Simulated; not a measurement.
All-electron atom: Db3+ in [Rn] 5f14 6d2. All-electron calculation, scalar-relativistic Kohn-Sham, PBE, spin-polarised, spherical densities, finite nucleus; open shells are filled with parallel spins first (spin-orbit coupling, left out, can overturn this in heavy ions); Fermi nuclear charge, rms radius 5.96 fm (estimated from 0.836 A^(1/3) + 0.57 fm). Program: a radial shooting solver on a logarithmic mesh with Libxc functionals. Some entries of the table are withheld. Estimate them.

orbital  occ.  eigenvalue (hartree)  <1/r> (bohr^-1)
1s down     1             -5940.748            159.7
1s up       1             -5940.748            159.7
2s up       1             -1173.274            37.73
2s down     1             -1173.273            37.73
2p up       3             -919.8388            28.72
2p down     3             -919.8373            28.72
3s up       1             -309.1207            13.66
3s down     1             -309.1204            13.66
3p up       3             -240.7537            11.20
3p down     3             -240.7533            11.20
3d up       5             -193.3261            10.19
3d down     5             -193.3252            10.19
4s up       1             -85.48329            5.990
4s down     1             -85.48213            5.990
4p up       3             -63.28741            5.039
4p down     3             -63.28637            5.039
4d up       5             -45.21002            4.531
4d down     5             -45.20874            4.531
4f up       7             -27.53326            4.187
4f down     7             -27.53211            4.187
5s up       1             -21.23874            2.803
5s down     1             -21.23586            2.803
5p up       3             -14.01040            2.345
5p down     3             -14.00813            2.345
5d up       5              -7.66031            1.982
5d down     5              -7.65819            1.983
6s up       1              -4.08431            1.207
6s down     1              -4.06573            1.212
6p up       3              -2.35989           0.9242
6p down     3              -2.32110           0.9317
5f up       7              -1.86471            1.465
5f down     7              -1.85513            1.472
6d up       2                   (1)              (2)
6d down     0                   (3)              (4)

Answer. 
(1) 6d up eigenvalue (hartree): -1.02918
(2) 6d up <1/r> (bohr^-1): 0.6114
(3) 6d down eigenvalue (hartree): -0.97195
(4) 6d down <1/r> (bohr^-1): 0.6140

Timing: the calculation behind this needed 0.3 s of wall time on one thread (processor not recorded).
